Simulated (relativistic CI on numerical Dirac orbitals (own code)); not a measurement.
**Slater and spin-orbit integrals, Rf XCIX**

Calculated at this level of theory: Dirac-Coulomb-Breit CI, KLI orbitals optimised for each configuration, model QED (radiative potential, 1s self-energy scaled to tabulated hydrogen-like ionisation energies), unscaled Slater integrals (own radial code, finite nucleus).

Slater integrals F^k, G^k are unscaled and averaged over j, outside the closed core 1s2; ζ comes from projecting the Hamiltonian with its Breit term on Σ l·s of the shell.

- 2s²2p²: F^2(2p,2p) = 2.0939e+06, ζ(2p) = 4.0687e+07 cm⁻¹; <r>(2p) = 0.04298, <r^2>(2p) = 0.002308 (bohr units).
- 2s2p³: F^2(2p,2p) = 2.0933e+06, G^1(2s,2p) = 2.3836e+06, ζ(2p) = 4.0675e+07 cm⁻¹; <r>(2s) = 0.04505, <r^2>(2s) = 0.002474, <r>(2p) = 0.04299, <r^2>(2p) = 0.00231 (bohr units).
- 2p⁴: F^2(2p,2p) = 2.0918e+06, ζ(2p) = 4.0663e+07 cm⁻¹; <r>(2p) = 0.04302, <r^2>(2p) = 0.002313 (bohr units).

Averages of the first 10 configurations, taken without configuration mixing, which lowers the lowest level and can move excited configurations by several eV; other configurations of the list can lie among them:

```tsv
Configuration	Parity	States	Average energy above the lowest level (eV)
2s²2p²	even	15	10020.8
2s2p³	odd	40	15601.1
2p⁴	even	15	21283.3
2s²2p3s	odd	12	29658.6
2s²2p3p	even	36	31313.9
2s²2p3d	odd	60	32458.8
2p³3s	odd	40	40843.1
2p³3p	even	120	42473.3
2p³3d	odd	200	43621.1
2s2p²3s	even	60	35199.7
```

Run time: the calculation behind this took 2 s on one thread (processor not recorded).
